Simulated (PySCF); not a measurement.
Al2Cl4F2, singlet, geometry from GFN2-xTB (such geometries of metal compounds can be far from the true shape); DF-HF/6-31G run with PySCF.

PySCF was given this input:
```python
from pyscf import gto, scf

mol = gto.M(
    atom='''
Al    1.46419259   -0.01042958    0.00597718
Al   -1.46419259    0.01042958   -0.00597718
F     0.00824385    1.15836067    0.00177834
Cl    2.17412559   -0.01837223    1.88856022
Cl    2.18951229   -0.01271037   -1.87074682
F    -0.00824385   -1.15836067   -0.00177834
Cl   -2.18951229    0.01271037    1.87074682
Cl   -2.17412559    0.01837223   -1.88856022
''',
    basis='6-31g',
    verbose=4,
    symmetry=True,
)

mf = scf.RHF(mol)
mf.irrep_nelec = {'Ag': 24, 'B1g': 6, 'B2g': 8, 'B3g': 18, 'Au': 4, 'B1u': 22, 'B2u': 18, 'B3u': 12}
mf = mf.density_fit(auxbasis='def2-universal-jkfit')
mf.kernel()
mf.analyze()
```

The log (banner, timings and long lists left out):

```
PySCF version 2.14.0

[INPUT] verbose = 4
[INPUT] num. atoms = 8
[INPUT] num. electrons = 112
[INPUT] charge = 0
[INPUT] spin (= nelec alpha-beta = 2S) = 0
[INPUT] symmetry True subgroup None
[INPUT] Mole.unit = angstrom
[INPUT] Symbol           X                Y                Z      unit          X                Y                Z       unit  Magmom
[...]
nuclear repulsion = 941.438201747821
point group symmetry = D2h
symmetry origin: [-1.26882631e-16  0.00000000e+00  0.00000000e+00]
symmetry axis x: [-0.00711664 -0.9999735  -0.00153518]
symmetry axis y: [-0.00409293 -0.00150608  0.99999049]
symmetry axis z: [ 0.9999663  -0.00712285  0.0040821 ]
num. orbitals of irrep Ag = 22
num. orbitals of irrep B1g = 5
num. orbitals of irrep B2g = 8
num. orbitals of irrep B3g = 13
num. orbitals of irrep Au = 3
num. orbitals of irrep B1u = 19
num. orbitals of irrep B2u = 15
num. orbitals of irrep B3u = 11
number of shells = 52
number of NR pGTOs = 320
number of NR cGTOs = 96
basis = 6-31g
ecp = {}

******** <class 'pyscf.df.df_jk.DFSymAdaptedRHF'> ********
method = DFSymAdaptedRHF
initial guess = minao
damping factor = 0
level_shift factor = 0
DIIS = <class 'pyscf.scf.diis.CDIIS'>
diis_start_cycle = 1
diis_space = 8
diis_damp = 0
SCF conv_tol = 1e-09
SCF conv_tol_grad = None
SCF max_cycles = 50
direct_scf = False
Freeze 112 electrons in irreps ['Ag', 'B1g', 'B2g', 'B3g', 'Au', 'B1u', 'B2u', 'B3u']
    0 free electrons in irreps
Set gradient conv threshold to 3.16228e-05
Initial guess from minao.
******** <class 'pyscf.df.df.DF'> ********
auxbasis = def2-universal-jkfit
init E= -2521.88170253254
HOMO (B3g) = 0.202737773074472  LUMO (Ag) = -0.498672021683161  gap/eV = -19.08633

WARN: Ag LUMO -0.498672021683161 < system HOMO 0.202737773074472

WARN: B1g HOMO -0.470743259714499 > system LUMO -0.498672021683161

WARN: B2g HOMO -0.483056488761844 > system LUMO -0.498672021683161

WARN: B2g LUMO 0.127955065048088 < system HOMO 0.202737773074472

WARN: B3g HOMO 0.202737773074472 > system LUMO -0.498672021683161

WARN: Au HOMO -0.471693331966588 > system LUMO -0.498672021683161

WARN: B1u HOMO -0.47706643586619 > system LUMO -0.498672021683161

WARN: B1u LUMO 0.044703677519397 < system HOMO 0.202737773074472

WARN: B2u HOMO -0.472023523745074 > system LUMO -0.498672021683161

WARN: B2u LUMO 0.157259957528509 < system HOMO 0.202737773074472

WARN: B3u HOMO -0.494084190673655 > system LUMO -0.498672021683161

WARN: B3u LUMO 0.0864159529447917 < system HOMO 0.202737773074472

[...]

WARN: Ag LUMO -0.410681280637232 < system HOMO 0.0522238942376994

WARN: B3g HOMO 0.0522238942376994 > system LUMO -0.410681280637232

WARN: B1u LUMO 0.024684850650335 < system HOMO 0.0522238942376994

cycle= 9 E= -2519.71689934246  delta_E= -2.06e-07  |g|= 4.2e-05  |ddm|= 0.00618
HOMO (B3g) = 0.0522237074396011  LUMO (Ag) = -0.410682798083911  gap/eV = -12.59633

WARN: Ag LUMO -0.410682798083911 < system HOMO 0.0522237074396011

WARN: B3g HOMO 0.0522237074396011 > system LUMO -0.410682798083911

WARN: B1u LUMO 0.0246833228560208 < system HOMO 0.0522237074396011

cycle= 10 E= -2519.71689934541  delta_E= -2.95e-09  |g|= 6.35e-06  |ddm|= 0.00161
HOMO (B3g) = 0.0522239866671674  LUMO (Ag) = -0.41068259824069  gap/eV = -12.59633

WARN: Ag LUMO -0.41068259824069 < system HOMO 0.0522239866671674

WARN: B3g HOMO 0.0522239866671674 > system LUMO -0.41068259824069

WARN: B1u LUMO 0.0246837122674268 < system HOMO 0.0522239866671674

cycle= 11 E= -2519.71689934546  delta_E= -4.82e-11  |g|= 1.05e-06  |ddm|= 0.000208
HOMO (B3g) = 0.0522239107425653  LUMO (Ag) = -0.410682732360883  gap/eV = -12.59633

WARN: Ag LUMO -0.410682732360883 < system HOMO 0.0522239107425653

WARN: B3g HOMO 0.0522239107425653 > system LUMO -0.410682732360883

WARN: B1u LUMO 0.0246835238539693 < system HOMO 0.0522239107425653

Extra cycle  E= -2519.71689934545  delta_E= 7.28e-12  |g|= 4.35e-07  |ddm|= 2.33e-05
converged SCF energy = -2519.71689934545
**** SCF Summaries ****
Total Energy =                       -2519.716899345450656
Nuclear Repulsion Energy =             941.438201747820813
One-electron Energy =                -5360.491229359415229
Two-electron Energy =                 1899.336128266143987
Two-electron Coulomb Energy =         2065.852945619862567
DFT Exchange-Correlation Energy =     -166.516817353718579
HOMO-LUMO gap [eV] =                   -12.596331356710291
Wave-function symmetry = Ag
occupancy for each irrep:     Ag  B1g  B2g  B3g   Au  B1u  B2u  B3u
                              12    3    4    9    2   11    9    6
**** MO energy ****
[...]
 ** Mulliken pop on meta-lowdin orthogonal AOs  **
 ** Mulliken pop  **
 ** Mulliken atomic charges  **
charge of    0Al =      0.39679
charge of    1Al =      0.39679
charge of    2F =     -0.48215
charge of    3Cl =      0.04268
charge of    4Cl =      0.04268
charge of    5F =     -0.48215
charge of    6Cl =      0.04268
charge of    7Cl =      0.04268
Dipole moment(X, Y, Z, Debye):  0.00000,  0.00000, -0.00000
```
